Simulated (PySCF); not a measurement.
## Identify the compound

An unknown has the formula C5H10OSi2. Its calculated NMR data are:

¹H NMR (600 MHz, computed): δ 6.06 (m, 1H), 5.42 (m, 1H), 5.28 (m, 1H), 4.54 (q, 2H), 3.53 (t, 3H), 2.76 (d, 2H).

¹³C{¹H} NMR (computed): δ 183.2 (C), 149.3 (CH), 124.1 (CH2), 34.0 (CH2), 7.2 (C).

- coordinates at the GFN2-xTB level
- GIAO PBE0/pcSseg-1 shieldings
- run in PySCF
- non-relativistic, a single conformation, no solvent model, one averaged value for each set of equivalent atoms

δ = σ(ref) − σ, references computed at the same level: ¹H (σ = 31.72 ppm) and ¹³C (σ = 186.93 ppm) vs TMS.

Problem. Which candidate is it?
A. C=CCC(=C=O)[SiH2][SiH3]
B. C=C[SiH2]C(=C=O)[SiH2]C
C. C=C1CO[SiH2]C(=C)[SiH2]1
D. O=C1CC=C([SiH2][SiH3])C1
E. C#C[SiH2][Si@H]1C[C@H](O)C1

Solution. A. 

- The formula gives 3 degrees of unsaturation (no ring in the answer).
- 5 carbon signals for 5 carbons: no two carbons are equivalent.
- Carbon types of the structure: 2 × C, 1 × CH, 2 × CH2, leaving 5 H on heteroatoms.
- δC 183.2: central carbon of a ketene.
- δC 149.3: alkene CH; an sp2 carbon of a C=C bond.
- δC 124.1: terminal =CH2 carbon; an sp2 carbon of a C=C bond.
- δH 6.06: hydrogen on an alkene CH; attached to an sp2 carbon and in the plane of the double bond.
- δH 2.76: hydrogen on an allylic sp3 CH2; allylic position.

The others: C#C[SiH2][Si@H]1C[C@H](O)C1 would give 4 carbon signals, not 5; C=C1CO[SiH2]C(=C)[SiH2]1 would give 7 signals for carbon-bound and other non-exchanging H, not 6; C=C[SiH2]C(=C=O)[SiH2]C has carbons computed at 172.0, 145.8, 141.1, 0.3, -9.9, with a different DEPT pattern; O=C1CC=C([SiH2][SiH3])C1 would give 5 signals for carbon-bound and other non-exchanging H, not 6.

Shifts are as computed. Against solution values, carbons near 30 ppm lie about +3 ppm off and those near 130 ppm about +5 ppm. Of 1309 compounds with measured shifts, 239 miss one by over three times the rms of a fit or turn the order of signals round; such compounds aren't used in these exercises. Multiplicities follow the n + 1 count of equivalent neighbours, as no J values were calculated; m marks all less simple cases, F and P coupling included.

Time and hardware: 5 timed runs behind this (PBE0/pcSseg-1 NMR shielding; inputs of 18 atoms) needed 34 to 81 s of wall time each (median 63 s), on one thread of Arm Neoverse N1 or Arm Neoverse V1. The hosts were shared, so the times are rough.
